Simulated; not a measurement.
Program: an electronic-structure code. Geometries: PBE0-D4/def2-TZVP. ΔE: electronic, gas phase. CCSD(T)/CBS adds triple-zeta CCSD(T) − MP2 to the extrapolated MP2 energy (def2 sets, frozen cores). DFT in def2-TZVPP. B3LYP here is the variant with VWN-RPA as its local correlation; programs differ in this. Each species was taken in one conformer, which may not be the lowest.

`F[SiH2]S[SiH2]Cl` + `BB(C)O` → `O[SiH2]S[SiH2]F` + `BB(C)Cl`  (redistribution)

`F[SiH2]S[SiH2]Cl`:

```xyz
9

F     0.831   -1.168    2.057
Si   -0.345   -1.236    0.980
S    -1.149    0.697    0.624
Si    0.261    1.324   -0.842
Cl   -0.227    0.635   -2.710
H     0.230   -1.794   -0.263
H    -1.431   -2.063    1.543
H     1.608    0.804   -0.519
H     0.222    2.800   -0.871
```

`BB(C)O`:

Cartesian coordinates in Å:
```
B -0.746 -1.138 -0.767
B -0.299 0.244 0.080
C 1.224 0.465 0.419
O -1.154 1.212 0.530
H -0.801 -1.158 -1.966
H -0.958 -2.187 -0.224
H 1.905 0.119 -0.363
H 1.437 1.515 0.638
H 1.469 -0.116 1.317
H -2.078 1.045 0.335
```

`O[SiH2]S[SiH2]F`:

Z-matrix (Å, degrees):
```
Si
S 1 2.144
O 1 1.639 2 112.9
H 1 1.483 2 104.0 3 121.7
H 1 1.477 2 110.6 3 -117.5
Si 2 2.119 1 98.0 3 77.8
H 3 0.959 1 118.1 2 55.7
F 6 1.597 2 110.7 1 87.2
H 6 1.479 2 110.8 1 -31.6
H 6 1.478 2 107.7 1 -155.4
```

`BB(C)Cl`:

Cartesian coordinates in Å:
```
B -1.590 0.377 0.002
B 0.026 0.255 0.351
C 1.177 -0.489 -0.384
Cl 0.398 1.109 1.865
H -2.024 1.299 -0.628
H -2.388 -0.418 0.411
H 2.139 0.019 -0.284
H 1.288 -1.467 0.106
H 0.972 -0.685 -1.438
```

```json
{"level": "PBE-D4", "ΔE (kJ/mol)": "27.6", "difference from CCSD(T)/CBS": "3.2"}
{"level": "PBE0-D4", "ΔE (kJ/mol)": "27.3", "difference from CCSD(T)/CBS": "2.9"}
{"level": "B3LYP-D4", "ΔE (kJ/mol)": "25.4", "difference from CCSD(T)/CBS": "1.0"}
{"level": "ωB97M-V", "ΔE (kJ/mol)": "26.6", "difference from CCSD(T)/CBS": "2.2"}
{"level": "B2PLYP", "ΔE (kJ/mol)": "24.0", "difference from CCSD(T)/CBS": "-0.4"}
{"level": "PBE", "ΔE (kJ/mol)": "27.2", "difference from CCSD(T)/CBS": "2.8"}
{"level": "r2SCAN", "ΔE (kJ/mol)": "22.6", "difference from CCSD(T)/CBS": "-1.8"}
{"level": "PBE0", "ΔE (kJ/mol)": "26.9", "difference from CCSD(T)/CBS": "2.5"}
{"level": "HF/def2-TZVPP", "ΔE (kJ/mol)": "21.8", "difference from CCSD(T)/CBS": "-2.6"}
{"level": "MP2/def2-TZVPP", "ΔE (kJ/mol)": "22.9", "difference from CCSD(T)/CBS": "-1.5"}
{"level": "CCSD(T)/def2-TZVPP", "ΔE (kJ/mol)": "24.0", "difference from CCSD(T)/CBS": "-0.4"}
{"level": "HF/def2-QZVPP", "ΔE (kJ/mol)": "21.6", "difference from CCSD(T)/CBS": "-2.8"}
{"level": "MP2/def2-QZVPP", "ΔE (kJ/mol)": "23.1", "difference from CCSD(T)/CBS": "-1.3"}
{"level": "SCS-MP2/def2-QZVPP", "ΔE (kJ/mol)": "23.4", "difference from CCSD(T)/CBS": "-1.0"}
{"level": "HF/CBS(def2)", "ΔE (kJ/mol)": "21.6", "difference from CCSD(T)/CBS": "-2.8"}
{"level": "MP2/CBS(def2)", "ΔE (kJ/mol)": "23.4", "difference from CCSD(T)/CBS": "-1.0"}
{"level": "CCSD(T)/CBS", "ΔE (kJ/mol)": "24.4", "difference from CCSD(T)/CBS": "0"}
```

Largest T1 diagnostic among the species: 0.012.

CCSD(T)/CBS has its own doubt, a few kJ/mol and more with outer-core shells, so smaller differences from it don't rank the levels.

Wall-clock times of runs on species here (9 to 10 atoms): PBE-D4/def2-TZVPP single point (4 runs), 2.7 to 6 s each on 2 to 4 threads; B3LYP-D4/def2-TZVPP single point (4 runs), 4.2 to 11 s each on 2 to 4 threads; B97M-V/def2-TZVPP single point (3 runs), 9.5 to 10 s each on 2 to 4 threads; MP2/def2-QZVPP single point (4 runs), 3.7 to 22 s each on 2 to 4 threads, plus one NVIDIA H100 GPU for one of the runs; PBE0-D4/def2-TZVP relaxation (4 runs), 36 to 60 s each on 2 to 4 threads, plus one NVIDIA H100 GPU for one of the runs; PBE0-D4/def2-TZVP vibrational analysis (3 runs), 2 to 2.3 min each on 2 to 4 threads. They ran on AMD EPYC 7R13 or Arm Neoverse V1. The hosts and some GPUs were shared with other jobs. The program was a development build.
